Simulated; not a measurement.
Values are calculated unless marked as measured or tabulated.
Fm4+, configuration [Rn] 5f10.

Level of theory: scalar-relativistic Kohn-Sham, PBEsol, spin-unpolarised, spherical densities, finite nucleus; Fermi nuclear charge, rms radius 5.89 fm (estimated from 0.836 A^(1/3) + 0.57 fm) (a radial shooting solver on a logarithmic mesh with Libxc functionals).

Energy parts (eV):
| part | energy |
|---|---|
| total | -943729.68 |
| kinetic | 1152911.80 |
| electron-nucleus | -2424502.14 |
| Hartree | 342574.39 |
| exchange-correlation | -14713.72 |

Orbitals (lengths in bohr, moments of r in powers of bohr; <r^-3> diverges for s and p1/2; r(90%) holds 90 % of the orbital's charge):
orbital  occ.  eigenvalue (eV)      <r>  r(90%)  <r^-3>
1s          2        -142563.7  0.01200  0.0225       -
2s          2        -27589.10  0.05033  0.0790       -
2p          6        -22192.33  0.04812  0.0789   68300
3s          2        -7182.714   0.1302   0.192       -
3p          6        -5712.649   0.1364   0.204   17120
3d         10        -4596.176   0.1247   0.193    1750
4s          2        -1950.314   0.2795   0.399       -
4p          6        -1471.696   0.3048   0.439    4706
4d         10        -1046.448   0.3149   0.464   445.4
4f         14        -616.3118   0.3046   0.467   102.8
5s          2        -485.2403   0.5664   0.797       -
5p          6        -331.2967   0.6422   0.911    1222
5d         10        -185.2368   0.7398    1.07   97.61
6s          2        -105.2461    1.222    1.73       -
6p          6         -67.6629    1.504    2.15   206.5
5f         10         -51.5888    1.023    1.60   12.72

The highest occupied level is 5f at -51.589 eV. The density falls to 0.001 e/bohr^3 at r = 3.15 bohr.

The calculation behind this took 0.21 s of wall time on one thread (processor not recorded).
